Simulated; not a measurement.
The numbers below are computed, except where a source is named.
All-electron atom: Zr XXI in [Ar] 3d2. Code: a radial shooting solver on a logarithmic mesh with Libxc functionals. Model: Dirac Kohn-Sham, Wu-Cohen GGA, spin-unpolarised, spherical densities, finite nucleus; open shells fill j = l - 1/2 first; Fermi nuclear charge, rms radius 4.2694 fm.

Normalised radial functions P(r) = r R(r) (large component), r in bohr:

r,3s1/2
0.002048,0.1592
0.002603,0.1956
0.003309,0.2388
0.00424,0.2909
0.00539,0.3480
0.006853,0.4103
0.008781,0.4766
0.01116,0.5363
0.01419,0.5818
0.01804,0.5988
0.02312,0.5666
0.02939,0.4656
0.03736,0.2769
0.04788,-0.0160
0.06086,-0.3712
0.07737,-0.7303
0.09915,-0.9821
0.126,-0.9629
0.1602,-0.5774
0.2053,0.1788
0.261,1.0309
0.3318,1.6430
0.4252,1.7268
0.5406,1.3026
0.6872,0.7029
0.8806,0.2483
1.119,0.0564
1.423,0.0071
1.824,0.0004
2.318,0.0000

3s1/2: eigenvalue -1042.4 eV, 2 radial nodes at r = 0.0473, 0.195 bohr, <r> = 0.420 bohr, 90 % of the charge inside 0.612 bohr.

The run behind this needed 0.11 s of wall time on one thread (processor not recorded).
